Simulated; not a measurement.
Pu IV, configuration [Rn] 5f5.

Method: scalar-relativistic Kohn-Sham, Slater X-alpha with alpha = 0.931, spin-polarised, spherical densities, finite nucleus; open shells are filled with parallel spins first (spin-orbit coupling, left out, can overturn this in heavy ions); Fermi nuclear charge, rms radius 5.8948 fm; computed with a radial shooting solver on a logarithmic mesh with Libxc functionals.

Energy parts (eV):
total: -808453.55
kinetic: 957972.74
electron-nucleus: -2047251.01
Hartree: 298627.67
exchange: -17802.96

Orbitals (lengths in bohr, moments of r in powers of bohr):
\begin{tabular}{lrrr}
orbital & occ. & eigenvalue (eV) & <r^4> \\ \hline
1s down & 1 & -122545.0 & 1.741e-07 \\
1s up & 1 & -122545.0 & 1.741e-07 \\
2s up & 1 & -23196.38 & 0.00002349 \\
2s down & 1 & -23196.35 & 0.00002349 \\
2p up & 3 & -19168.04 & 0.00002177 \\
2p down & 3 & -19168.02 & 0.00002177 \\
3s up & 1 & -5940.161 & 0.0008243 \\
3s down & 1 & -5939.357 & 0.0008242 \\
3p up & 3 & -4825.527 & 0.0009952 \\
3p down & 3 & -4824.697 & 0.0009951 \\
3d up & 5 & -3886.897 & 0.0007679 \\
3d down & 5 & -3886.232 & 0.0007677 \\
4s up & 1 & -1563.121 & 0.01636 \\
4s down & 1 & -1562.531 & 0.01636 \\
4p up & 3 & -1197.875 & 0.02284 \\
4p down & 3 & -1197.323 & 0.02282 \\
4d up & 5 & -840.2621 & 0.02830 \\
4d down & 5 & -839.6511 & 0.02824 \\
4f up & 7 & -465.0301 & 0.03094 \\
4f down & 7 & -464.1679 & 0.03077 \\
5s up & 1 & -376.3755 & 0.2846 \\
5s down & 1 & -373.4186 & 0.2811 \\
5p up & 3 & -261.5800 & 0.4687 \\
5p down & 3 & -257.8361 & 0.4620 \\
5d up & 5 & -143.1493 & 0.9252 \\
5d down & 5 & -138.6587 & 0.9154 \\
6s up & 1 & -81.6581 & 6.205 \\
6s down & 1 & -77.2048 & 6.560 \\
6p up & 3 & -52.7216 & 13.55 \\
6p down & 3 & -49.2959 & 14.93 \\
5f up & 5 & -35.2367 & 5.753 \\
5f down & 0 & -30.6317 & 6.926 \\
\end{tabular}

The highest occupied level is 5f up at -35.237 eV. The electron density at the nucleus is 8.028e+06 e/bohr^3 (large components only). Summed over all electrons, <r^2> = 48.57 bohr^2, which gives a Langevin (diamagnetic) susceptibility term of -38.5 x 10^-6 cm^3/mol. The density falls to 0.001 e/bohr^3 at r = 3.40 bohr. For comparison, the ionisation energy in NIST's Atomic Spectra Database is 35.0 eV (semi-empirical). In exact Kohn-Sham theory the highest level is minus the ionisation energy, but local and semilocal functionals leave it too shallow, through self-interaction and a potential that decays too fast; potentials with the right tail come closer. The spin density at the nucleus is -25.45 e/bohr^3 (1s 0.09, 2s -3.55, 3s -16.71, 4s 11.77, 5s -79.85, 6s 62.80).

Run time: the run behind this needed 0.39 s of wall time on one thread (processor not recorded).
